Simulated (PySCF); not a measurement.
Two species compared at the same levels of theory.

First species: C₂H₉Al₂FO₂.
SMILES: `C[O+]1[AlH2-][O+](C)[AlH-]1[F]`

Second species: 2-cyanothioacetamide, C3H4N2S.
Atom-mapped SMILES: `[N:1]#[C:2][CH2:3][C:4]([NH2:5])=[S:6]` (hydrogens: H7, H8 on C3; H9, H10 on N5)

Levels: CAM-B3LYP/def2-SVPD for dipole moment, HOMO energy, LUMO energy, HOMO–LUMO gap, static isotropic polarisability and electronic spatial extent ⟨r²⟩ about the centre of nuclear charge; TDDFT CAM-B3LYP/def2-SVPD for lowest singlet excitation; TDA CAM-B3LYP/def2-SVPD for lowest triplet excitation (Tamm–Dancoff); ΔSCF CAM-B3LYP/def2-SVPD for vertical ionisation energy; PBE0-D3(BJ)/def2-SVP for rotational constant A and rotational constant C. Geometries: PBE0-D3(BJ)/def2-SVP. All species are isolated and taken at one optimised geometry, non-relativistic unless stated. Electronic properties by PySCF.

The conformers computed, where there is a choice (atom-mapped SMILES and torsion angles):
- `[N:1]#[C:2][CH2:3][C:4]([NH2:5])=[S:6]`: C2–C3–C4–N5 -2°, H–N5–C4–C3 180°, H–N5–C4–C3 1°

```json
{"property": "dipole moment", "column X": "0.91 D", "column Y": "1.40 D"}
{"property": "HOMO energy", "column X": "-8.05 eV", "column Y": "-9.32 eV"}
{"property": "LUMO energy", "column X": "-0.47 eV", "column Y": "0.40 eV"}
{"property": "HOMO–LUMO gap", "column X": "7.58 eV", "column Y": "9.72 eV"}
{"property": "lowest singlet excitation", "column X": "3.47 eV", "column Y": "6.40 eV"}
{"property": "lowest triplet excitation (Tamm–Dancoff)", "column X": "3.17 eV", "column Y": "5.96 eV"}
{"property": "static isotropic polarisability", "column X": "71.5 au", "column Y": "81.1 au"}
{"property": "vertical ionisation energy", "column X": "8.93 eV", "column Y": "10.27 eV"}
{"property": "electronic spatial extent ⟨r²⟩ about the centre of nuclear charge", "column X": "806 bohr²", "column Y": "1177 bohr²"}
{"property": "rotational constant A", "column X": "8.833 GHz", "column Y": "2.013 GHz"}
{"property": "rotational constant C", "column X": "1.346 GHz", "column Y": "1.042 GHz"}
```

**Question.** Which column belongs to which species?

**Answer.** Column X is the second species and column Y the first. The first has 16 atoms and 72 electrons, the second 10 and 52.

**Question.** How does each property change from the first species to the second?

**Answer.** dipole moment -0.49 D; HOMO energy +1.27 eV; LUMO energy -0.87 eV; HOMO–LUMO gap -2.14 eV; lowest singlet excitation -2.93 eV; lowest triplet excitation (Tamm–Dancoff) -2.79 eV; static isotropic polarisability -9.6 au; vertical ionisation energy -1.34 eV; electronic spatial extent ⟨r²⟩ about the centre of nuclear charge -371 bohr²; rotational constant A +6.820 GHz; rotational constant C +0.304 GHz.

On the first: No computed singlet falls in the visible range (750 to 380 nm, 1.65 to 3.26 eV); S1 lies 3.14 eV above its blue end. The principal polarisabilities are 74.6, 81.2 and 87.7 au; their mean is the isotropic value.

On the second: The principal polarisabilities are 48.6, 65.0 and 100.8 au; their mean is the isotropic value. The dipole matches unit charges of opposite sign 0.19 Å apart (1 e·Å = 4.8032 D).

Wall time of the runs with 10 to 16 atoms in the input: PBE0-D3(BJ)/def2-SVP geometry optimisation (2 runs), 69 s to 5.4 min each; TDDFT CAM-B3LYP/def2-SVPD (2 runs), 4.6 to 9.8 min each. They ran on one thread of Intel Xeon at 2.5 GHz (where recorded). The times give a sense of scale, and aren't a controlled comparison. Some hosts were shared, so the times are rough.
